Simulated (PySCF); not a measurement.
C3H5, charge +1, singlet, geometry from GFN2-xTB (a state made from the parent by changing its charge). Base run: M06L/pcseg-1 in PySCF.

The PySCF input:
```python
from pyscf import gto, scf, dft

mol = gto.M(
    atom='''
C     1.336129   -0.092152    0.221863
C     0.099879   -0.009143    0.014878
C    -1.262775    0.073359   -0.214532
H     1.854680   -1.016558    0.466143
H     2.036229    0.737933    0.185093
H    -1.530361    1.143100   -0.232906
H    -1.560382   -0.358419   -1.174212
H    -1.839570   -0.338437    0.622630
''',
    basis='pcseg-1',
    charge=1,
    spin=0,
    verbose=4,
)

mf = dft.RKS(mol)
mf.xc = 'm06l'
mf.kernel()
```

All variants below ran on the same shared machine, one core each. Differences are taken from the largest grid of the series, which the next largest meets within 10 µEh (grids.atom_grid = (150, 974): -116.906194 Eh). The cheapest run took about 1.7 core-seconds (a rough figure).

| setting | grid points | cost, times the cheapest (rough) | difference in total energy (µEh) |
|---|---|---|---|
| grids.atom_grid = (30, 110) | 19704 | 1 | 357 |
| grids.level = 1 | 27904 | 1 | -152 |
| grids.atom_grid = (50, 194) | 52904 | 1 | -39 |
| grids.prune = dft.gen_grid.treutler_prune | 78400 | 3 | -8 |
| base | 91400 | 4 | 25 |
| grids.level = 4 | 164368 | 5 | 0 |
| grids.atom_grid = (99, 590) | 260088 | 8 | 0 |
| grids.atom_grid = (150, 974) | 650280 | 20 | reference |

Times come from a shared machine, hold the start-up and are rough.
